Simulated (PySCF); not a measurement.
Several molecules and their computed UV-vis stick spectra, shuffled. Computed, not measured: PySCF 2.14.0, density-fitted response routines, TDDFT CAM-B3LYP/def2-SVPD, vertical, gas phase, core orbitals frozen in the response. Geometries: GFN2-xTB; one conformer of each isolated species. Triplets are in the Tamm–Dancoff approximation.

A. `O=CC1=CC/1=C\F`
B. `C=Cc1c(F)c1=O`
C. `FC(F)(F)C1CC1`
D. `C#CC(=O)/C=C\F`

Lowest singlet levels (six at most, fewer where fewer were computed) with oscillator strengths:

1. 140 nm (f 0.002); 139 nm (f 0.000); 131 nm (f 0.007); 131 nm (f 0.013); 129 nm (f 0.050); 129 nm (f 0.061); T1 8.64 eV
2. 382 nm (f 0.094); 360 nm (f 0.000); 222 nm (f 0.000); 208 nm (f 0.001); 190 nm (f 0.300); 185 nm (f 0.000); T1 2.06 eV
3. 280 nm (f 0.001); 220 nm (f 0.429); 201 nm (f 0.001); 193 nm (f 0.031); 182 nm (f 0.000); 173 nm (f 0.000); T1 3.41 eV
4. 326 nm (f 0.000); 259 nm (f 0.000); 224 nm (f 0.136); 212 nm (f 0.233); 177 nm (f 0.000); 168 nm (f 0.001); T1 3.28 eV

Question: Match each spectrum to its molecule.

Answer: 1 = C, 2 = A, 3 = B, 4 = D.
- A: S1 at 3.24 eV, HOMO→LUMO (97%); Löwdin shares by element: HOMO carbon 68% or more, fluorine 13% (atoms not listed hold the other 19%); LUMO carbon 64% or more, oxygen 23%; HOMO -7.92 and LUMO -1.88 eV; point group Cs, 3 of its 6 listed states under f = 0.0005.
- B: S1 at 4.42 eV, HOMO→LUMO (95%); Löwdin shares by element: HOMO oxygen 54%, carbon 37% or more; LUMO carbon 80% or more (atoms not listed hold the other 20%); HOMO -8.90 and LUMO -1.03 eV; point group Cs, 2 of its 6 listed states under f = 0.0005.
- C: S1 at 8.83 eV, HOMO→LUMO (84%), HOMO→LUMO+2 (8%); Löwdin shares by element: HOMO carbon 78% or more (atoms not listed hold the other 22%); LUMO carbon 33% or more, hydrogen 23% or more (atoms not listed hold the other 44%); HOMO -10.75 and LUMO 1.35 eV; point group Cs, 1 of its 6 listed states under f = 0.0005.
- D: S1 at 3.81 eV, HOMO→LUMO (94%); Löwdin shares by element: HOMO oxygen 66%, carbon 26% or more; LUMO carbon 50% or more, oxygen 24% (atoms not listed hold the other 26%); HOMO -9.61 and LUMO -1.34 eV; point group Cs, 3 of its 6 listed states under f = 0.0005.

Cost: 4 timed runs behind this (TDDFT CAM-B3LYP/def2-SVPD; inputs of 10 to 12 atoms) took 21 to 33 s of wall time each, on one thread of Arm Neoverse V2 (where recorded). Some hosts were shared with other jobs, which can slow a run.
